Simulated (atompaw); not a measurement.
Building the PAW (atompaw) potential for lawrencium (Lr) (PBE, scalar-relativistic).

| Quantity | Value |
| --- | --- |
| Element | Lr |
| Generator | atompaw 4.2.0.5 |
| Type | PAW |
| Functional | PBE |
| Relativity | scalar-relativistic |
| Frozen core | [Xe] 4f14 5d10 |
| Valence charge | 25 |
| Reference configuration | 5f14 6s2 6p6 6d0 7s0 7p0 (charge +3) |
| Partial waves | 6s (bound): rc 1.80 bohr; 7s (bound, empty): rc 1.80 bohr; 6p (bound): rc 2.05 bohr; 7p (bound, empty): rc 2.85 bohr; 6d (bound, empty): rc 2.80 bohr; 6d channel at -1.3 Ry: rc 2.80 bohr; 5f (bound): rc 1.50 bohr; 5f channel at 2.2 Ry: rc 1.50 bohr |
| Local potential | bessel scheme, radius 2.60 bohr |
| Core correction | smooth core density matched at 1.95 bohr |
| Augmentation charge | besselshape compensation charge, radius 2.45 bohr; PAW radius 2.85 bohr; waves and projectors: custom rrkj gramschmidtortho |

Poles of the logarithmic derivatives, all-electron (AE) and pseudo (PS). s: poles at -7.1, 0.1 (AE) and -7.1, 0.0 (PS) Ry. p: poles at -3.9, 2.2 (AE) and -4.0, 1.9 (PS) Ry. d: poles at -1.0 (AE) and -1.0 (PS) Ry. f: poles at -2.7, 2.2 (AE) and -2.7, 2.2 (PS) Ry. Test radius 2.85 bohr.

* Cutoffs needed: 90 Ry and 140 Ry (the cutoffs (Ry, on a coarse ladder) from which the occupation-weighted sum of valence levels, in a spherical-Bessel basis at the reference potential, stays within 10 and 1 mRy of its value at 400 Ry)
* Ghost test: no extra level below or beside the all-electron valence levels (s, p, d, f tested) (spherical-Bessel basis up to 400 Ry, 20 bohr box)
* Lowest eigenvalue of the overlap operator: 0.25 (s channel)
* Overlap eigenvalues printed by atompaw (projector basis): 0.00658, 0.102, 0.185, 0.462, 2.31, 2.95, 10.6, 50.8
* Share of each valence orbital outside the PAW sphere: 6s 0 %, 7s 45 %, 6p 1 %, 7p 77 %, 6d 21 %, 5f 0 %

Timing: the atompaw run behind this took 20 s of wall time on one thread (processor not recorded).
